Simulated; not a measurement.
All-electron atom: Ga7+ in [Ar] 3d6. Calculated with a radial shooting solver on a logarithmic mesh with Libxc functionals: scalar-relativistic Kohn-Sham, PBE, spin-polarised, spherical densities, finite nucleus; open shells are filled with parallel spins first; Fermi nuclear charge, rms radius 3.9973 fm.

Local quantities along the radius. ELF = 1/(1 + alpha^2) is the electron localisation function; alpha = (tau - tau_W)/tau_unif compares the Pauli kinetic energy density with that of the uniform gas (summed over spins). tau is taken from the large components.

r (bohr)    ELF    alpha
0.002582  1.000  0.01855
0.003256  1.000  0.01923
0.004107  1.000  0.02035
0.005138  1.000  0.02197
0.006479  0.999  0.02444
0.008171  0.999  0.02811
0.01031   0.999  0.03367
0.013     0.998  0.04240
0.01639   0.997  0.05679
0.02067   0.993  0.08203
0.02607   0.983   0.1296
0.03287   0.951   0.2265
0.04113   0.848   0.4233
0.05186   0.592   0.8304
0.06541   0.341    1.391
0.08249   0.304    1.514
0.104     0.483    1.034
0.1312    0.716   0.6298
0.1654    0.807   0.4895
0.2086    0.730   0.6085
0.2631    0.393    1.243
0.3292    0.216    1.905
0.4151    0.447    1.112
0.5236    0.740   0.5926
0.6603    0.798   0.5025
0.8327    0.715   0.6316
1.05      0.453    1.100
1.324     0.130    2.592
1.67      0.015    8.181
2.106     0.001    35.68

On this mesh the ELF has minima near r = 0.074, 0.33 bohr, which separate the shells, and maxima near 0.17 (0.81), 0.66 (0.80).

The calculation behind this took 0.15 s of wall time on one thread (processor not recorded).
